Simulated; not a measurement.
C₂₄H₃₄N, 59 atoms. Hardware: 4 threads of AMD EPYC 7R13 on a shared host and a share (37 GiB) of an NVIDIA H100 80GB HBM3.

Correlated methods freeze 25 core orbitals. Single mean-field runs in def2-SVP, def2-TZVP are fitted with def2-universal-jkfit.

Question: How many basis functions does each of these runs have, and roughly what does it cost? PBE0-D4/def2-TZVP, charge 0 doublet, energy and forces, from earlier orbitals; PBE-QIDH/def2-TZVP, charge 0 doublet, energy and forces, from earlier orbitals; PBE0-D4/def2-TZVP, charge 1 singlet at the geometry of the charge 0 doublet, energy; RPA@PBE/def2-SVP, charge 0 doublet, energy, from earlier orbitals; PBE-D4/def2-SVP, charge 0 doublet, energy, from earlier orbitals; r2SCAN-D4/def2-SVP, charge 0 quartet, relaxation, 18 steps; PBE-QIDH/def2-TZVP, charge 0 quartet, energy, from earlier orbitals; r2SCAN-D4/def2-TZVP, charge -1 singlet at the geometry of the charge 0 doublet, energy, from earlier orbitals; PBE-D4/def2-TZVP, charge 0 quartet, energy, from earlier orbitals; PBE-D4/def2-TZVP, charge 0 doublet, energy, from earlier orbitals; PBE-D4/def2-TZVP, charge -1 singlet at the geometry of the charge 0 doublet, energy, from earlier orbitals; HF/6-31G, charge 0 quartet, energy.

Answer: Other jobs shared the machine, so times can vary by a factor of up to 3. A dash marks memory too small to be measured apart from the calling script's.

```json
{"run": "HF/6-31G, charge 0 quartet, energy", "functions": "293", "fitting or Cholesky vectors": "4268", "wall time": "2.6 s", "peak host memory (GiB)": "–"}
{"run": "PBE-D4/def2-SVP, charge 0 doublet, energy, from earlier orbitals", "functions": "520", "fitting or Cholesky vectors": "2489", "wall time": "4.1 s", "peak host memory (GiB)": "–"}
{"run": "PBE-D4/def2-TZVP, charge -1 singlet at the geometry of the charge 0 doublet, energy, from earlier orbitals", "functions": "979", "fitting or Cholesky vectors": "2489", "wall time": "6 s", "peak host memory (GiB)": "–"}
{"run": "r2SCAN-D4/def2-TZVP, charge -1 singlet at the geometry of the charge 0 doublet, energy, from earlier orbitals", "functions": "979", "fitting or Cholesky vectors": "2489", "wall time": "6.5 s", "peak host memory (GiB)": "–"}
{"run": "PBE0-D4/def2-TZVP, charge 1 singlet at the geometry of the charge 0 doublet, energy", "functions": "979", "fitting or Cholesky vectors": "2489", "wall time": "7.5 s", "peak host memory (GiB)": "–"}
{"run": "PBE-D4/def2-TZVP, charge 0 doublet, energy, from earlier orbitals", "functions": "979", "fitting or Cholesky vectors": "2489", "wall time": "7.5 s", "peak host memory (GiB)": "–"}
{"run": "PBE-D4/def2-TZVP, charge 0 quartet, energy, from earlier orbitals", "functions": "979", "fitting or Cholesky vectors": "2489", "wall time": "9 s", "peak host memory (GiB)": "–"}
{"run": "PBE0-D4/def2-TZVP, charge 0 doublet, energy and forces, from earlier orbitals", "functions": "979", "fitting or Cholesky vectors": "2489", "wall time": "9.5 s", "peak host memory (GiB)": "1.8"}
{"run": "RPA@PBE/def2-SVP, charge 0 doublet, energy, from earlier orbitals", "functions": "520", "fitting or Cholesky vectors": "5415", "wall time": "9.5 s", "peak host memory (GiB)": "4"}
{"run": "PBE-QIDH/def2-TZVP, charge 0 quartet, energy, from earlier orbitals", "functions": "979", "fitting or Cholesky vectors": "2489", "wall time": "14 s", "peak host memory (GiB)": "7.5"}
{"run": "PBE-QIDH/def2-TZVP, charge 0 doublet, energy and forces, from earlier orbitals", "functions": "979", "fitting or Cholesky vectors": "2489", "wall time": "56 s", "peak host memory (GiB)": "14"}
{"run": "r2SCAN-D4/def2-SVP, charge 0 quartet, relaxation, 18 steps", "functions": "520", "fitting or Cholesky vectors": "2489", "wall time": "97 s", "peak host memory (GiB)": "–"}
```
